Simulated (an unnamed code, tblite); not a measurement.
Cost and result up the ladder for ReO3(CH3) (CH3O3Re) (8 atoms). Total charge 0; singlet. Geometry: PBE0-D4/def2-SVP.

```xyz
8

Re   -0.281   -0.794   -0.532
O     1.082   -1.259   -1.430
O    -0.754   -1.968    0.598
O    -1.565   -0.269   -1.510
C     0.303    0.857    0.574
H     1.141    0.574    1.229
H    -0.546    1.202    1.183
H     0.620    1.657   -0.112
```

The unnamed code on 4 threads of Arm Neoverse V1 on a shared host; xTB runs through tblite. Times are rough, summed over both states, and most runs start from the orbitals of an earlier one. PBE0-D4/def2-TZVP serves as the yardstick here, not as an exact answer. The other state is a doublet.

In the def2 sets Re takes a core potential; there is no spin–orbit coupling. The xTB rows come from tblite. HOMO above LUMO, or a gap near zero within one spin, warns that the state may not be the lowest or that an electron is smeared out.

Raw xTB energies of ions are shifted by several eV.

```csv
level,functions,wall time
GFN2-xTB,28,-
GFN1-xTB,31,-
PBE-D4/def2-TZVP,182,14 s
PBE0-D4/def2-TZVP (with forces),182,15 s
r2SCAN-D4/def2-TZVP,182,28 s
```

Estimate what each level gives for the vertical IE (eV).


```tsv
level	vertical IE (eV)	difference from PBE0-D4/def2-TZVP (eV)	remarks
GFN2-xTB	16.42	4.68	–
GFN1-xTB	18.70	6.96	–
PBE-D4/def2-TZVP	11.40	-0.34	gap within one spin near zero (+1 doublet)
PBE0-D4/def2-TZVP (with forces)	11.74	0.00	–
r2SCAN-D4/def2-TZVP	11.56	-0.18	–
```
